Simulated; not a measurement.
An input meant for AlH2(iPr) (C3H9Al) (charge 0, singlet).

```yaml
crystal:
  periodic: [false, false, false]
  atoms:
    - {symbol: Al, position_ang: [2.921105, 3.008342, -0.277151]}
    - {symbol: H, position_ang: [4.970622, 3.742819, 2.475509]}
    - {symbol: H, position_ang: [2.971833, 5.123135, -3.077277]}
    - {symbol: C, position_ang: [0.479876, -0.587766, -0.271426]}
    - {symbol: C, position_ang: [-2.110105, -0.502540, -2.437431]}
    - {symbol: C, position_ang: [-0.501865, -1.568115, 2.809435]}
    - {symbol: H, position_ang: [2.054307, -2.279598, -1.093216]}
    - {symbol: H, position_ang: [-1.414688, 0.069796, -4.689175]}
    - {symbol: H, position_ang: [-3.777557, 1.133914, -1.770607]}
    - {symbol: H, position_ang: [-3.248989, -2.649591, -2.551705]}
    - {symbol: H, position_ang: [-1.620866, -3.727706, 2.742672]}
    - {symbol: H, position_ang: [1.356956, -1.762873, 4.355234]}
    - {symbol: H, position_ang: [-2.080651, 0.000206, 3.785115]}
basis:
  gaussian: {orbitals: aug-cc-pVDZ}
hamiltonian: {xc: {name: PBE}, dispersion: d4}
scf: {omitted_lower_state_checks: [starts]}
output: {forces: true}
```

```sh
$ dft run in.yaml --threads 4 --pin off --events-out ev --progress --plain --max-ram 3916MiB
```

It prints (some lines left out):

```
Functional definition: PBE
  name "PBE"
  cite "Perdew, Burke & Ernzerhof, Phys. Rev. Lett. 77, 3865 (1996) doi:10.1103/PhysRevLett.77.3865"
  parent pbe
  parameter kappa = 0.804
  parameter beta = 0.06672455060314922
  exchange = pbe_x(kappa = kappa, mu = beta*pi^2/3)
  correlation = pbe_c(beta = beta)
these checks for a lower state are left out or cut short: starts
1612 factors; their error is unknown
mean field evaluation 1: about -9786.8843 eV, gradient 5.6e1 eV
mean field evaluation 2: about -9281.8871 eV, gradient 1.8e2 eV
mean field evaluation 4: about -9525.3766 eV, gradient 2.0e2 eV
mean field evaluation 8: about -9799.1857 eV, gradient 6.4e-1 eV
mean field evaluation 16: about -9799.1452 eV, gradient 2.4e-5 eV
mean field -9799.14521235 eV, -360.1119444546 hartree, gradient 2.4e-5 eV, S^2 0.000000; 0 other end points of the search recorded, 0 dependent functions left out
the calculation of the forces begins
reference -9799.14538295 eV, -360.1119507243 hartree; 20, 20 occupied and 157, 157 virtual orbitals, 1612 factors
Total energy: -9799.30034064 eV, -360.1176453142 hartree
Atom 0 at     2.921105     3.008342    -0.277151 Å, force     0.255747     0.332850    -0.008504 eV/Å
Atom 1 at     4.970622     3.742819     2.475509 Å, force    -0.361214    -0.141227    -0.468777 eV/Å
Atom 2 at     2.971833     5.123135    -3.077277 Å, force    -0.020733    -0.376808     0.477951 eV/Å
Atom 3 at     0.479876    -0.587766    -0.271426 Å, force     0.701948    -1.323732    -0.480503 eV/Å
Atom 4 at    -2.110105    -0.502540    -2.437431 Å, force    -1.079816     0.015750    -0.863582 eV/Å
Atom 5 at    -0.501865    -1.568115     2.809435 Å, force    -0.435693    -0.416787     1.244814 eV/Å
Atom 6 at     2.054307    -2.279598    -1.093216 Å, force    -1.292056     1.365274     0.669298 eV/Å
Atom 7 at    -1.414688     0.069796    -4.689175 Å, force    -0.531929    -0.434331     1.713635 eV/Å
Atom 8 at    -3.777557     1.133914    -1.770607 Å, force     1.270869    -1.237674    -0.508227 eV/Å
Atom 9 at    -3.248989    -2.649591    -2.551705 Å, force     0.856790     1.623773     0.076327 eV/Å
Atom 10 at    -1.620866    -3.727706     2.742672 Å, force     0.848148     1.629145     0.060674 eV/Å
Atom 11 at     1.356956    -1.762873     4.355234 Å, force    -1.416271     0.149359    -1.173658 eV/Å
Atom 12 at    -2.080651     0.000206     3.785115 Å, force     1.204209    -1.185592    -0.739447 eV/Å
Dipole moment:     0.769108     0.769233    -0.080260 e Å
Checks for a lower state left out: starts
```

Something in this input is off. What?

The geometry is stretched to more than twice its size. The run converged. The result belongs to that input, not to the species as meant.

The run behind this (13 atoms in its input) needed 1.4 s (wall time) on 4 threads of Intel Xeon 6975P-C. The host was shared, so the time is rough. The program was a development build.
